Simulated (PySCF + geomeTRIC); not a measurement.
Species: C$_{3}$H$_{8}$Si, SMILES `CCC=[SiH2]` (C–C–C–Si torsion 119°) (charge 0, multiplicity 1).

Give a relaxed geometry from PBE0-D3(BJ)/def2-TZVP in PySCF + geomeTRIC.

Several could match; the one computed here: the end point of this relaxation, one of several conformers (outside a Z-matrix the atoms follow the SMILES, hydrogens last).
Bonds (Å): C1–C2 1.525, C1–H5 1.092, C1–H6 1.093, C1–H7 1.093, C2–C3 1.496, C2–H8 1.098, C2–H9 1.095, C3–Si4 1.707, C3–H10 1.089, Si4–H11 1.480, Si4–H12 1.478. Angles (°): C2–C1–H5 110.7, C2–C1–H6 111.1, C2–C1–H7 110.9, H5–C1–H6 108.4, H5–C1–H7 107.6, H6–C1–H7 108.0, C1–C2–C3 112.7, C1–C2–H8 108.7, C1–C2–H9 109.5, C3–C2–H8 109.2, C3–C2–H9 110.4, H8–C2–H9 106.1, C2–C3–Si4 127.3, C2–C3–H10 115.6, Si4–C3–H10 117.1, C3–Si4–H11 122.2, C3–Si4–H12 122.2, H11–Si4–H12 115.6.
